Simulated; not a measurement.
Consider the cleavage of the Si–B bond: `BB[SiH2]C` + `N=CF` → `C[SiH2]/N=C/F` + `BB`.

Gas-phase electronic energies from the program, PBE0-D4/def2-TZVP geometries. CCSD(T)/CBS adds triple-zeta CCSD(T) − MP2 to the extrapolated MP2 energy (def2 sets, frozen cores). This one scheme is used for every species. Functionals use def2-TZVPP. HSE06 is defined as in plane-wave codes. One conformer a species, not always the lowest.

Is it downhill or uphill in electronic energy at CCSD(T)/CBS, and by how much? (An estimate is asked.)

Computed: Downhill: ΔE = -60.2 kJ/mol.

What do these levels give: HSE06-D4, ωB97X-V, ωB97M-V, B2PLYP, PBE-QIDH, r2SCANh, HSE06, MP2/def2-SVP, HF/def2-TZVPP, MP2/def2-TZVPP, CCSD(T)/def2-TZVPP, SCS-MP2/def2-QZVPP? (An estimate is asked.)

Computed: HSE06-D4 -48.9, ωB97X-V -61.5, ωB97M-V -63.3, B2PLYP -65.7, PBE-QIDH -59.8, r2SCANh -56.3, HSE06 -49.1, MP2/def2-SVP -60.4, HF/def2-TZVPP -81.8, MP2/def2-TZVPP -69.6, CCSD(T)/def2-TZVPP -59.3, SCS-MP2/def2-QZVPP -72.2 kJ/mol.

Largest T1 diagnostic among the species: 0.013.

At CCSD(T), def2-SVP lies +10.0 kJ/mol from the extrapolated value and def2-TZVPP +0.9 kJ/mol. From r2SCAN to r2SCAN0 (25 % exact exchange), in def2-TZVPP and without D4, ΔE moves by −3.6 kJ/mol. In def2-TZVPP, CCSD(T) changes the Hartree–Fock value by +22.4 kJ/mol (the triples alone add +2.3 kJ/mol) and MP2 changes it by +12.1 kJ/mol.

Wall times of runs on species here (5 to 12 atoms): CCSD(T)/def2-SVP single point (4 runs), 0.25 to 4.8 s each on 2 to 4 threads; CCSD(T)/def2-QZVPP single point, 5.7 min on 2 threads. They ran on various Arm Neoverse and Intel Xeon processors. The hosts were shared with other jobs. The program was a development build.
